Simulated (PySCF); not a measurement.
**Two-component Hartree-Fock for Th(59+) (thorium, charge +59)**

Start: [Ar] 3d10 4s2 4p1; 4p3/2 filled at m_j = +3/2. Calculated with PySCF 2.14 in an even-tempered Gaussian basis (16 s from 10 bohr⁻², ratio 2.8; 14 p from 13 bohr⁻², ratio 2.8; 8 d from 24 bohr⁻², ratio 2.8; 4 f from 54 bohr⁻², ratio 3): generalised Hartree-Fock with the X2C-1e Hamiltonian and a Gaussian nucleus; one run each with spin-orbit coupling (SO) screened by Boettger's factors, then bare. This is a chosen level, not necessarily the ground level.

```json
{"spinor shell": "1s1/2", "electrons": "2", "ε, screened SO (eV)": "-113825.0", "ε, bare SO (eV)": "-113821.4", "weight of nominal j (bare SO)": "1.000", "rms radius, bare SO (bohr)": "0.0158"}
{"spinor shell": "2s1/2", "electrons": "2", "ε, screened SO (eV)": "-24106.2", "ε, bare SO (eV)": "-24105.1", "weight of nominal j (bare SO)": "1.000", "rms radius, bare SO (bohr)": "0.0638"}
{"spinor shell": "2p1/2", "electrons": "2", "ε, screened SO (eV)": "-23345.4", "ε, bare SO (eV)": "-23421.1", "weight of nominal j (bare SO)": "1.000", "rms radius, bare SO (bohr)": "0.0534"}
{"spinor shell": "2p3/2", "electrons": "4", "ε, screened SO (eV)": "-19895.9", "ε, bare SO (eV)": "-19876.3", "weight of nominal j (bare SO)": "1.000", "rms radius, bare SO (bohr)": "0.0628"}
{"spinor shell": "3s1/2", "electrons": "2", "ε, screened SO (eV)": "-8543.0", "ε, bare SO (eV)": "-8542.7", "weight of nominal j (bare SO)": "1.000", "rms radius, bare SO (bohr)": "0.161"}
{"spinor shell": "3p1/2", "electrons": "2", "ε, screened SO (eV)": "-8208.4", "ε, bare SO (eV)": "-8226.2", "weight of nominal j (bare SO)": "1.000", "rms radius, bare SO (bohr)": "0.152"}
{"spinor shell": "3p3/2", "electrons": "4", "ε, screened SO (eV)": "-7374.0", "ε, bare SO (eV)": "-7369.2", "weight of nominal j (bare SO)": "1.000", "rms radius, bare SO (bohr)": "0.170"}
{"spinor shell": "3d3/2", "electrons": "4", "ε, screened SO (eV)": "-6869.1", "ε, bare SO (eV)": "-6882.8", "weight of nominal j (bare SO)": "1.000", "rms radius, bare SO (bohr)": "0.146"}
{"spinor shell": "4s1/2", "electrons": "2", "ε, screened SO (eV)": "-4131.1", "ε, bare SO (eV)": "-4131.0", "weight of nominal j (bare SO)": "1.000", "rms radius, bare SO (bohr)": "0.333"}
{"spinor shell": "4p3/2", "electrons": "1", "ε, screened SO (eV)": "-3736.1", "ε, bare SO (eV)": "-3734.5", "weight of nominal j (bare SO)": "1.000", "rms radius, bare SO (bohr)": "0.340"}
```

(1) Where does 3d5/2 lie, and what is the 3d spin-orbit splitting (bare SO)?

```csv
quantity,screened SO,bare SO
E (hartree),-23598.22891,-23601.97467
M_J,3/2,3/2
⟨J²⟩,3.750,3.750
⟨L²⟩,2.144,2.153
⟨S²⟩,0.894,0.903
```

Each row is a mean over spinors that exchange with the open shell spreads, by up to 16.920 eV (4s1/2).

Breit and QED terms are absent; they matter most for the inner s and p1/2 levels.

Densities and radii are taken from the X2C orbitals without a picture-change correction, which distorts them close to the nucleus.

## Answers

(1) At -6688.0 eV, 194.78 eV above 3d3/2.
